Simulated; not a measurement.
Al(CN)3 (AlC₃N₃). Total charge 0; singlet. Geometry relaxed at PBE-D4/def2-SVP.

```xyz
7

Al    0.001   -0.001   -0.001
C    -0.842   -1.274    1.160
N    -1.359   -2.050    1.876
C     0.880   -0.594   -1.599
N     1.417   -0.959   -2.579
C    -0.036    1.866    0.438
N    -0.061    3.010    0.706
```

(1) Estimate the harmonic wavenumbers at RKS PBE-D4/def2-SVP (unscaled). Is this a minimum?

## Answers

(1) 81, 81, 100, 225, 225, 236, 340, 340, 355, 424, 646, 646, 2229, 2229, 2230 cm⁻¹. Yes, no mode is imaginary beyond noise. Zero-point energy 62.1 kJ/mol. It took 24 s on 4 threads of Arm Neoverse V1 on a shared host.
